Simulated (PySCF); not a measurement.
From one molecule to another.

First species: norbornene, C₇H₁₀.
SMILES: `C1=C[C@H]2CC[C@@H]1C2`

Second species: 1-methyl-1,4-cyclohexadiene, C7H10.
Numbering: `[CH3:1][C:2]1=[CH:3][CH2:4][CH:5]=[CH:6][CH2:7]1` (hydrogens: H8, H9, H10 on C1; H11 on C3; H12, H13 on C4; H14 on C5; H15 on C6; H16, H17 on C7)

Levels: wB97X-D/def2-SVPD for HOMO energy, LUMO energy, HOMO–LUMO gap and static isotropic polarisability; TDDFT wB97X-D/def2-SVPD for lowest singlet excitation; TDA wB97X-D/def2-SVPD for lowest triplet excitation (Tamm–Dancoff); ΔSCF wB97X-D/def2-SVPD for vertical ionisation energy. Geometries: PBE0-D3(BJ)/def2-SVP. All species are isolated and taken at one optimised geometry, non-relativistic unless stated. Electronic properties by PySCF.

Question: Which has the higher HOMO energy?

Answer: The second: -8.29 eV against -8.67 eV, a difference of 0.38 eV.

Question: Which has the higher T1 energy?

Answer: The second: 4.32 eV against 4.17 eV, a difference of 0.15 eV.

Question: Which has the higher LUMO energy?

Answer: The second: 2.22 eV against 2.13 eV, a difference of 0.09 eV.

Question: Which has the higher HOMO–LUMO gap?

Answer: The first: 10.80 eV against 10.51 eV, a difference of 0.29 eV.

Question: Which has the higher S1 energy?

Answer: The first: 6.62 eV against 6.07 eV, a difference of 0.55 eV.

Question: Which of the two has the higher static isotropic polarisability, and by how much?

Answer: The second: 80.8 au against 74.6 au, a difference of 6.2 au.

Question: Which has the higher vertical ionisation energy?

Answer: The first: 8.85 eV against 8.47 eV, a difference of 0.38 eV.

On the first: No computed singlet falls in the visible range (750 to 380 nm, 1.65 to 3.26 eV); S1 lies 3.36 eV above its blue end. S1 lies 4.18 eV below the HOMO–LUMO gap; its leading configuration is HOMO→LUMO, weight 0.95.

On the second: In wavenumbers S1 is 48900 cm⁻¹ (1 eV = 8065.54 cm⁻¹). The principal polarisabilities are 58.7, 81.5 and 102.2 au; their mean is the isotropic value.

Of two timed runs behind this (TDDFT wB97X-D/def2-SVPD; inputs of 17 atoms), the shorter took 64 s of wall time and the longer 1.9 min, on one thread (processor not recorded).
